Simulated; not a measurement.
A nucleus of charge 86.5 with 86 electrons, configuration [Rn].

All-electron calculation, scalar-relativistic Kohn-Sham, PBEsol, spin-unpolarised, spherical densities, finite nucleus; Fermi nuclear charge, rms radius 5.6951 fm. Program: a radial shooting solver on a logarithmic mesh with Libxc functionals.

Energy parts (eV):
part                       energy
total                  -650081.46
kinetic                 746247.88
electron-nucleus      -1631355.06
Hartree                 246385.44
exchange-correlation    -11359.72

Orbitals (lengths in bohr, moments of r in powers of bohr; r(max) is where P^2 peaks; r(90%) holds 90 % of the orbital's charge):
| orbital | occ. | eigenvalue (eV) | <1/r> | r(max) | r(90%) |
|---|---|---|---|---|---|
| 1s | 2 | -99892.70 | 110.2 | 0.009044 | 0.0275 |
| 2s | 2 | -18236.67 | 25.94 | 0.05299 | 0.0978 |
| 2p | 6 | -15449.97 | 22.34 | 0.04459 | 0.0941 |
| 3s | 2 | -4487.436 | 9.602 | 0.1496 | 0.238 |
| 3p | 6 | -3700.348 | 8.570 | 0.1508 | 0.246 |
| 3d | 10 | -2949.959 | 8.006 | 0.1230 | 0.231 |
| 4s | 2 | -1079.175 | 4.164 | 0.3346 | 0.506 |
| 4p | 6 | -821.3645 | 3.713 | 0.3549 | 0.547 |
| 4d | 10 | -539.4858 | 3.349 | 0.3592 | 0.586 |
| 4f | 14 | -232.7931 | 2.985 | 0.3173 | 0.630 |
| 5s | 2 | -213.8149 | 1.817 | 0.7117 | 1.08 |
| 5p | 6 | -137.9949 | 1.567 | 0.7914 | 1.23 |
| 5d | 10 | -54.3129 | 1.246 | 0.9210 | 1.56 |
| 6s | 2 | -27.6149 | 0.7171 | 1.611 | 2.61 |
| 6p | 6 | -12.3841 | 0.5448 | 1.995 | 3.45 |

The highest occupied level is 6p at -12.384 eV. The electron density at the nucleus is 4.266e+06 e/bohr^3 (large components only).

Time and hardware: the run behind this needed 0.2 s on one thread (processor not recorded).
